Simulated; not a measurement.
Values are calculated unless marked as measured or tabulated.
All-electron atom: Ac V in [Hg] 6p4 5f1 (not the ground configuration). Code: a radial shooting solver on a logarithmic mesh with Libxc functionals. Model: non-relativistic Kohn-Sham, PBE, spin-polarised, spherical densities, point nucleus; open shells are filled with parallel spins first (spin-orbit coupling, left out, can overturn this in heavy ions); relativity is left out, which matters for an element this heavy.

Radial electron density D(r) = 4 pi r^2 rho(r):

r (bohr)   D(r) (e/bohr)    spin D(r)
0.0006567          2.450  -0.00000635
0.00089            4.318   -0.0000109
0.001206           7.496   -0.0000180
0.001622           12.58   -0.0000272
0.002198           20.86   -0.0000352
0.002979           33.36   -0.0000247
0.004037           50.80    0.0000614
0.005471           72.46     0.000389
0.007414           94.80      0.00139
0.009968           110.9      0.00392
0.01351            115.1      0.00983
0.01831            109.0       0.0211
0.02481            108.6       0.0368
0.03363            130.7       0.0467
0.04558            160.1       0.0320
0.06177            158.8    -0.000505
0.08305            139.8       0.0169
0.1126             151.6        0.107
0.1525             150.1        0.129
0.2067             106.0        0.160
0.2802             109.8        0.316
0.3797             101.7       0.0936
0.5105             49.61        0.121
0.6919             34.10        0.678
0.9377             26.09        0.667
1.271              11.64         1.31
1.722              6.401         2.02
2.334              2.853         1.14
3.138             0.5287        0.223
4.253            0.02868       0.0128
5.764          0.0003346     0.000162

D(r) has 4 maxima, at r = 0.0128, 0.0522, 0.132, 0.318 bohr, and minima at 0.0218, 0.0871, 0.233 bohr, inside which lie 1.92, 11.39, 30.83 electrons.

Cost: the run behind this took 0.47 s of wall time on one thread (processor not recorded).
